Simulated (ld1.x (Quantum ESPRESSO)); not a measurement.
BLYP PAW dataset for Am (Z = 95), scalar-relativistic all-electron reference.

| Property | Result |
| --- | --- |
| Element | americium (Am) |
| Generator | ld1.x (Quantum ESPRESSO) 7.5 |
| Type | PAW |
| Functional | BLYP |
| Relativity | scalar-relativistic |
| Frozen core | [Rn] |
| Valence charge | 9 |
| Reference configuration | 5f6 6d0 7s0 7p0 (charge +3) |
| Partial waves | 7s (bound, empty): rcut 1.80, rcutus 2.40 bohr; 7s channel at 3 Ry: rcut 1.80, rcutus 2.40 bohr; 7p (bound, empty): rcut 2.80, rcutus 3.35 bohr; 7p channel at 0.35 Ry: rcut 2.80, rcutus 3.35 bohr; 6d (bound, empty): rcut 1.85, rcutus 2.20 bohr; 6d channel at 2.95 Ry: rcut 1.85, rcutus 2.20 bohr; 5f (bound): rcut 0.95, rcutus 1.25 bohr; 5f channel at -0.05 Ry: rcut 0.95, rcutus 1.25 bohr |
| Local potential | all-electron potential smoothed inside 1.95 bohr (lloc = -2) |
| Core correction | Bessel-smoothed model core inside 1.25 bohr |
| Augmentation charge | BESSEL, radius 0.85 bohr |

All-electron outer shells of the reference configuration (BLYP, scalar-relativistic, ld1.x):

```
shell  level (eV)  outermost node (bohr)  outermost maximum (bohr)
   6s      -77.58                   0.73                      1.26
   6p      -48.52                   0.83                      1.50
   5f      -29.34                   0.41                      0.95
   7s      -23.21                   1.61                      2.92
   6d      -22.99                   1.00                      2.08
   7p      -16.79                   1.99                      3.61
```

Results:

```json
{
  "Cutoffs needed": "110 Ry and 200 Ry (the cutoffs (Ry, on a coarse ladder) from which the occupation-weighted sum of valence levels, in a spherical-Bessel basis at the reference potential, stays within 10 and 1 mRy of its value at 400 Ry)",
  "Ghost test": "ghost states, extra bound levels that the all-electron valence spectrum of the same l lacks: s at -84.6 eV, p at -25.6 eV; a true bound ghost makes a file unfit for plane-wave use (spherical-Bessel basis up to 400 Ry, 20 bohr box)",
  "Configuration tests": "test run stopped at test 7 of 7 (negative rho), 3 before it not solved; not counted: 5f7 6d0 7s2 7p0 (solver errors, printed error -555 eV); 5f7 6d0 7s1 7p0 (solver errors, printed error -3.6 eV); 5f6 6d1 7s1 7p0 (solver errors, printed error -3.1 eV)",
  "Lowest eigenvalue of the overlap operator": "0.09 (s channel)"
}
```

Generation and tests took about 7.2 s on one core of a shared server CPU.
